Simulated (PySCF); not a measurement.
A species of formula C7H3N3Se has this rotational fingerprint, computed with PBE0-D3(BJ)/def2-SVP geometry optimisation, gas phase in PySCF:

- Rotational constants: A = 2997, B = 424.7, C = 372.0 MHz
- Dipole components: |μa| = 3.57 D, |μb| = 1.31 D, |μc| = 0.00 D
- Inertial defect: 0.00 u·Å²
- κ: -0.96

Question: Which structure is it? (One computed conformer of each.)
A. `N#CC1=C2[Se]N=NC2=CC=C1`
B. `c1c2c(nn[se]2)c(cc1)C#N`
C. `N#Cc1ccc2n[se]nc2c1`

Answer: C. It is N#Cc1ccc2n[se]nc2c1, a near-prolate asymmetric top, point group Cs. The candidates at the same level (rigid rotor, commonest isotopes):

```json
{"SMILES": "N#Cc1ccc2n[se]nc2c1", "A (MHz)": "2997", "B (MHz)": "424.7", "C (MHz)": "372.0", "μa (D)": "3.57", "μb (D)": "1.31", "μc (D)": "0.00", "Δ (u·Å²)": "0.00", "point group": "Cs", "rotor": "near-prolate asymmetric top"}
{"SMILES": "N#Cc1cccc2nn[se]c12", "A (MHz)": "1163", "B (MHz)": "905.1", "C (MHz)": "509.0", "μa (D)": "2.27", "μb (D)": "2.83", "μc (D)": "0.00", "Δ (u·Å²)": "0.00", "point group": "Cs", "rotor": "asymmetric top"}
{"SMILES": "N#Cc1cccc2[se]nnc12", "A (MHz)": "1644", "B (MHz)": "617.9", "C (MHz)": "449.2", "μa (D)": "2.32", "μb (D)": "5.92", "μc (D)": "0.00", "Δ (u·Å²)": "0.00", "point group": "Cs", "rotor": "asymmetric top"}
```

`N#Cc1cccc2[se]nnc12` has B 46 % too high; `N#Cc1cccc2nn[se]c12` has B 113 % too high. In the right answer the mirror of this Cs structure is the ab plane, so μc vanishes by symmetry. No structure here is proved a minimum.

Cost: 3 timed runs behind this (PBE0-D3(BJ)/def2-SVP geometry optimisation; inputs of 14 atoms) needed 1.7 to 1.8 min of wall time each, on one thread of Arm Neoverse V2 or Intel Xeon Platinum 8488C. The hosts were shared with other jobs.
